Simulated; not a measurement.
`P[SiH2][SeH]` + `[CH3][AlH][SiH3]` → `[CH3][AlH][SiH2][SeH]` + `[SiH3]P`  (redistribution)

Gas-phase electronic energies from the program, PBE0-D4/def2-TZVP geometries. CCSD(T)/CBS is the MP2 limit (def2-TZVPP, def2-QZVPP) plus CCSD(T) − MP2 in def2-TZVPP, frozen cores. This one scheme is used for every species. DFT in def2-TZVPP. B3LYP here is the variant with VWN-RPA as its local correlation; programs differ in this. HSE06 is defined as in plane-wave codes. For Se outer-core shells are correlated without core-valence functions, which leaves a few kJ/mol of doubt a bond. Scalar relativity is left out up to krypton. One conformer a species, not always the lowest.

| level | ΔE (kJ/mol) | difference from CCSD(T)/CBS |
| --- | --- | --- |
| B3LYP-D4 | 0.7 | 0.5 |
| r2SCANh-D4 | 0.8 | 0.6 |
| ωB97X-V | 0.1 | -0.1 |
| PBE-QIDH | 0.0 | -0.2 |
| r2SCAN | 0.9 | 0.7 |
| PBE0 | 0.1 | -0.1 |
| B3LYP | -0.8 | -1.0 |
| r2SCAN0 | 0.3 | 0.1 |
| HSE06 | 0.1 | -0.1 |
| MP2/def2-SVP | -0.4 | -0.6 |
| CCSD(T)/CBS | 0.2 | 0 |

Largest T1 diagnostic among the species: 0.013.

Leaving LDA and LC-ωPBE aside and taking each functional with its dispersion term where it has one, the values, not all of them listed here, spread over 2.6 kJ/mol, from B2PLYP to B97M-V.

CCSD(T)/CBS has its own doubt, a few kJ/mol and more with outer-core shells, so smaller differences from it don't rank the levels.

Wall times of runs on species here (7 to 11 atoms): LC-wPBE/def2-TZVPP single point (3 runs), 2.6 to 3.5 s each; PBE0-D4/def2-TZVP vibrational analysis (4 runs), 87 s to 2.6 min each. They ran on 2 to 4 threads of Arm Neoverse V1 (where recorded). Some hosts were shared, and the program was a development build.
